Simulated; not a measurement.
Results of a calculation; reference values are marked as such.
Species: Rf+. Configuration: [Rn] 5f14 6d1 7s2.

Level of theory: scalar-relativistic Kohn-Sham, PW91, spin-polarised, spherical densities, finite nucleus; open shells are filled with parallel spins first (spin-orbit coupling, left out, can overturn this in heavy ions); Fermi nuclear charge, rms radius 5.95 fm (estimated from 0.836 A^(1/3) + 0.57 fm) (a radial shooting solver on a logarithmic mesh with Libxc functionals).

Energy parts (hartree):
| part | energy |
|---|---|
| total | -38463.4119 |
| kinetic | 48105.4911 |
| electron-nucleus | -99975.1962 |
| Hartree | 14001.3352 |
| exchange-correlation | -595.0419 |

Orbitals (lengths in bohr, moments of r in powers of bohr; <r^-3> diverges for s and p1/2):
orbital,occ.,eigenvalue (hartree),<r^4>,<1/r>,<r>,<r^-3>
1s down,1,-5794.041,9.864e-08,156.3,0.01124,-
1s up,1,-5794.041,9.864e-08,156.3,0.01124,-
2s up,1,-1138.854,0.00001262,36.93,0.04712,-
2s down,1,-1138.853,0.00001262,36.93,0.04712,-
2p up,3,-897.5279,0.00001337,28.36,0.04576,81680
2p down,3,-897.5274,0.00001337,28.36,0.04576,81680
3s up,1,-298.6638,0.0004447,13.40,0.1222,-
3s down,1,-298.6637,0.0004447,13.40,0.1222,-
3p up,3,-233.4464,0.0005947,11.05,0.1295,20820
3p down,3,-233.4463,0.0005947,11.05,0.1295,20820
3d up,5,-187.3604,0.0004697,10.07,0.1187,2028
3d down,5,-187.3601,0.0004697,10.07,0.1187,2028
4s up,1,-81.60765,0.008482,5.875,0.2615,-
4s down,1,-81.60727,0.008482,5.875,0.2615,-
4p up,3,-60.42328,0.01274,4.963,0.2876,5832
4p down,3,-60.42292,0.01274,4.963,0.2876,5832
4d up,5,-42.85810,0.01556,4.467,0.2969,529.9
4d down,5,-42.85767,0.01556,4.467,0.2969,529.9
4f up,7,-25.56091,0.01512,4.123,0.2850,123.3
4f down,7,-25.56054,0.01512,4.123,0.2850,123.3
5s up,1,-19.55739,0.1324,2.744,0.5252,-
5s down,1,-19.55648,0.1324,2.744,0.5252,-
5p up,3,-12.67716,0.2309,2.303,0.5997,1558
5p down,3,-12.67647,0.2309,2.303,0.5997,1558
5d up,5,-6.54020,0.4314,1.943,0.6881,120.4
5d down,5,-6.53953,0.4311,1.943,0.6880,120.5
6s up,1,-3.15061,3.041,1.172,1.141,-
6s down,1,-3.14393,3.018,1.174,1.139,-
6p up,3,-1.54265,8.595,0.8899,1.455,240.6
6p down,3,-1.52834,8.484,0.8931,1.451,242.9
5f up,7,-0.95558,2.295,1.407,0.9411,16.34
5f down,7,-0.95179,2.245,1.410,0.9381,16.41
7s up,1,-0.47007,154.9,0.4158,3.011,-
7s down,1,-0.44940,163.1,0.4116,3.042,-
6d up,1,-0.35781,88.48,0.5241,2.437,7.281
6d down,0,-0.33608,94.03,0.5222,2.457,7.276
7p up,0,-0.24062,632.2,0.2903,4.267,22.01
7p down,0,-0.22828,683.7,0.2837,4.350,20.43

The highest occupied level is 6d up at -9.737 eV. The density falls to 0.001 e/bohr^3 at r = 4.55 bohr. Summed over all electrons, <r^2> = 71.41 bohr^2, which gives a Langevin (diamagnetic) susceptibility term of -56.6 x 10^-6 cm^3/mol. The electron density at the nucleus is 1.951e+07 e/bohr^3 (large components only).

Cost: the run behind this took 0.53 s on one thread (processor not recorded).
